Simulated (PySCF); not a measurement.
C2H8AsGa (SMILES [CH3][Ga]([CH3])[AsH2]), singlet, at a GFN2-xTB geometry (such geometries of metal compounds can be far from the true shape); SCAN/6-31G (PySCF).

This input is right and runs as meant.

The PySCF input:
```python
from pyscf import gto, scf, dft

mol = gto.M(
    atom='''
Ga    0.41134409   -0.56738828    0.35285170
C     2.18358417   -1.24807119   -0.44447018
H     2.08508967   -2.27947158   -0.80004424
H     2.98808853   -1.24152256    0.29780563
H     2.50593038   -0.63357006   -1.29263499
C    -0.31834019   -1.52571280    2.02293460
H    -0.59825314   -2.55939518    1.79183208
H    -1.20733864   -1.02234374    2.41957394
H     0.42763898   -1.56773446    2.82282014
As   -0.83362992    1.28794510   -0.69983659
H    -2.06946727    0.43296341   -0.53463662
H    -0.56503154    0.60062655   -2.01929770
''',
    basis='6-31g',
    verbose=4,
)

mf = dft.RKS(mol)
mf.xc = 'scan'
mf.kernel()
```

It converges to -4241.33024 Eh.

Edit:
```diff
-H     2.08508967   -2.27947158   -0.80004424
```

### Question
What does the program do after this edit?

### Answer
The line of atom 3 (H) was lost. The program stops before any SCF cycle: `RuntimeError: Electron number 83 and spin 0 are not consistent`.

Edit:
```diff
+H    -1.20733864   -1.02234374    2.41957394
```

### Question
What does the program do after this edit?

### Answer
The line of atom 8 was pasted twice. The program stops before any SCF cycle: `RuntimeError: Electron number 85 and spin 0 are not consistent`.

Edit:
```diff
     basis='6-31g',
+    spin=1,
 )
```

### Question
Predict the outcome of the edited job.

### Answer
spin was given the multiplicity 2S+1, but PySCF reads 2S. The program stops before any SCF cycle: `RuntimeError: Electron number 84 and spin 1 are not consistent`.
